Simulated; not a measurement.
Consider the ligand exchange at the As–N bond: `CN[AsH]O` + NH₃ → `N[AsH]O` + CH₃NH₂.

Calculated with an electronic-structure code (gas phase, PBE0-D4/def2-TZVP geometries, no zero-point term in ΔE). CBS: MP2 limit from def2 TZ/QZ plus the TZ coupled-cluster correction, frozen cores. This one scheme is used for every species. Functionals use def2-TZVPP. B3LYP here is the variant with VWN-RPA as its local correlation; programs differ in this. For As outer-core shells are correlated without core-valence functions, which leaves a few kJ/mol of doubt a bond. Scalar relativity is left out up to krypton. One conformer a species, not always the lowest.

`CN[AsH]O`:

Cartesian coordinates in Å:
```
C -1.153 0.582 -0.182
N 0.173 0.931 0.289
As 1.359 -0.346 0.815
O 1.219 -1.620 -0.468
H -1.155 0.039 -1.134
H -1.759 1.486 -0.294
H -1.640 -0.053 0.562
H 0.612 1.651 -0.266
H 0.329 -1.063 1.682
H 2.015 -1.606 -1.005
```

NH₃:

```xyz
4

N     0.276   -0.045    0.037
H     0.101    0.645   -0.684
H    -0.208   -0.891   -0.237
H    -0.168    0.291    0.883
```

`N[AsH]O`:

Cartesian coordinates in Å:
```
N 1.276 -0.019 -0.097
As -0.299 0.905 -0.023
O -1.562 -0.392 -0.002
H 1.560 -0.258 -1.036
H 1.339 -0.830 0.502
H -0.283 0.976 1.498
H -2.031 -0.382 -0.841
```

CH₃NH₂:

Z-matrix (Å, degrees):
```
C
N 1 1.453
H 1 1.092 2 109.4
H 1 1.100 2 115.4 3 -121.6
H 1 1.092 2 109.4 3 116.8
H 2 1.012 1 110.6 3 62.6
H 2 1.012 1 110.6 3 -179.3
```

```json
{"level": "PBE-D4", "ΔE (kJ/mol)": "10.2", "difference from CCSD(T)/CBS": "-1.9"}
{"level": "r2SCAN-D4", "ΔE (kJ/mol)": "9.8", "difference from CCSD(T)/CBS": "-2.3"}
{"level": "PBE0-D4", "ΔE (kJ/mol)": "9.0", "difference from CCSD(T)/CBS": "-3.1"}
{"level": "B3LYP-D4", "ΔE (kJ/mol)": "10.1", "difference from CCSD(T)/CBS": "-2.0"}
{"level": "ωB97X-V", "ΔE (kJ/mol)": "8.5", "difference from CCSD(T)/CBS": "-3.6"}
{"level": "B2PLYP", "ΔE (kJ/mol)": "7.9", "difference from CCSD(T)/CBS": "-4.2"}
{"level": "PBE", "ΔE (kJ/mol)": "6.7", "difference from CCSD(T)/CBS": "-5.4"}
{"level": "r2SCAN", "ΔE (kJ/mol)": "8.8", "difference from CCSD(T)/CBS": "-3.3"}
{"level": "PBE0", "ΔE (kJ/mol)": "5.9", "difference from CCSD(T)/CBS": "-6.2"}
{"level": "B3LYP", "ΔE (kJ/mol)": "4.5", "difference from CCSD(T)/CBS": "-7.6"}
{"level": "HF/def2-TZVPP", "ΔE (kJ/mol)": "0.8", "difference from CCSD(T)/CBS": "-11.3"}
{"level": "MP2/def2-TZVPP", "ΔE (kJ/mol)": "13.5", "difference from CCSD(T)/CBS": "1.4"}
{"level": "CCSD(T)/def2-TZVPP", "ΔE (kJ/mol)": "11.2", "difference from CCSD(T)/CBS": "-0.9"}
{"level": "SCS-MP2/def2-QZVPP", "ΔE (kJ/mol)": "11.1", "difference from CCSD(T)/CBS": "-1.0"}
{"level": "HF/CBS(def2)", "ΔE (kJ/mol)": "0.8", "difference from CCSD(T)/CBS": "-11.3"}
{"level": "CCSD/CBS(def2)", "ΔE (kJ/mol)": "10.2", "difference from CCSD(T)/CBS": "-1.9"}
{"level": "CCSD(T)/CBS", "ΔE (kJ/mol)": "12.1", "difference from CCSD(T)/CBS": "0"}
```

Largest T1 diagnostic among the species: 0.012.

In def2-TZVPP, CCSD(T) changes the Hartree–Fock value by +10.4 kJ/mol (the triples alone add +1.9 kJ/mol) and MP2 changes it by +12.7 kJ/mol. The D4 term adds +5.6 kJ/mol with B3LYP and +3.1 kJ/mol with PBE0; it sums over pairs of atoms, weighted by their polarisabilities, and B3LYP, whose exchange is more repulsive, gets the larger term.

CCSD(T)/CBS has its own doubt, a few kJ/mol and more with outer-core shells, so smaller differences from it don't rank the levels.

Wall-clock times of runs on species here (4 to 10 atoms): PBE-D4/def2-TZVPP single point (4 runs), 1.1 to 3.4 s each on 2 to 4 threads; B3LYP-D4/def2-TZVPP single point (4 runs), 0.83 to 6.5 s each on 2 to 4 threads; wB97X-V/def2-TZVPP single point (4 runs), 1.9 to 11 s each on 2 to 4 threads; CCSD(T)/def2-QZVPP single point, 10 s on 2 threads; MP2/def2-QZVPP single point (3 runs), 4.9 to 30 s each on 2 to 4 threads; CCSD(T)/def2-TZVPP single point (4 runs), 1.6 s to 3.7 min each on 2 to 4 threads. They ran on various AMD EPYC and Arm Neoverse processors (where recorded). Some hosts were shared with other jobs. The program was a development build.
